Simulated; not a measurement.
Coulomb parameter of the 6d shell of the bohrium ion Bh2+ in the model configuration [Rn] 5f14 6d3.5 7s1.5, as a second difference U = [E(n + 0.25) + E(n - 0.25) - 2 E(n)] / (0.25)^2 with all orbitals relaxed. "Bare": the charge of the atom changes with n. "Screened": the 7s shell takes up the change at fixed total charge, which measures U(6d,6d) + U(7s,7s) - 2 U(6d,7s). Method: Dirac Kohn-Sham, PBEsol, spin-unpolarised, spherical densities, finite nucleus; open shells are shared between the two j in proportion to 2j + 1; Fermi nuclear charge, rms radius 5.97 fm (estimated from 0.836 A^(1/3) + 0.57 fm); computed with a radial shooting solver on a logarithmic mesh with Libxc functionals.

[
 {"case": "start", "configuration": "[Rn] 5f14 6d3.5 7s1.5", "E - E(n) (eV)": "0.000"},
 {"case": "bare +0.25", "configuration": "[Rn] 5f14 6d3.75 7s1.5", "E - E(n) (eV)": "-5.259"},
 {"case": "bare -0.25", "configuration": "[Rn] 5f14 6d3.25 7s1.5", "E - E(n) (eV)": "5.901"},
 {"case": "screened +0.25", "configuration": "[Rn] 5f14 6d3.75 7s1.25", "E - E(n) (eV)": "0.250"},
 {"case": "screened -0.25", "configuration": "[Rn] 5f14 6d3.25 7s1.75", "E - E(n) (eV)": "-0.224"}
]

U(bare) = 10.277 eV, U(screened by 7s) = 0.422 eV.

Cost: 5 timed runs behind this took 0.2 to 0.21 s of wall time each (median 0.21 s), on one thread (processor not recorded).
